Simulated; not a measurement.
Polarisabilities and homonuclear dispersion coefficients (atomic units). Code: a radial shooting solver on a logarithmic mesh with Libxc functionals. Model: non-relativistic Kohn-Sham, LB94 model potential, spin-polarised, spherical densities, point nucleus; open shells are filled with parallel spins first. Response by self-consistent Sternheimer equations with the Hartree and adiabatic LDA kernel. For heavy and open-shell atoms this level of theory can miss by tens of per cent. "Uncoupled" leaves out the induced potential. Quadrupole and octupole values are given only where no p, d or f shell is open.

| species | configuration | alpha1 (bohr^3) | alpha1, uncoupled | C6 | recommended alpha1 |
|---|---|---|---|---|---|
| Mn | [Ar] 3d5 4s2 | 56.77 | 100.8 | 481.4 | 68 +/- 9 |
| Mn+ | [Ar] 3d5 4s1 | 23.27 | 32.50 | 110.4 | - |
| Mn2+ | [Ar] 3d5 | 3.608 | 4.450 | 10.70 | - |
| Mn3+ | [Ar] 3d4 | 1.964 | 2.499 | 4.945 | - |
| Mn4+ | [Ar] 3d3 | 1.276 | 1.711 | 2.745 | - |
| Mn5+ | [Ar] 3d2 | 0.9393 | 1.338 | 1.722 | - |
| Mn6+ | [Ar] 3d1 | 0.7546 | 1.144 | 1.179 | - |

Recommended values: Schwerdtfeger and Nagle, table of static dipole polarisabilities (2023 update), measured or computed.

Timing: 7 timed runs behind this needed 0.61 to 0.77 s of wall time each (median 0.63 s), on one thread (processor not recorded).
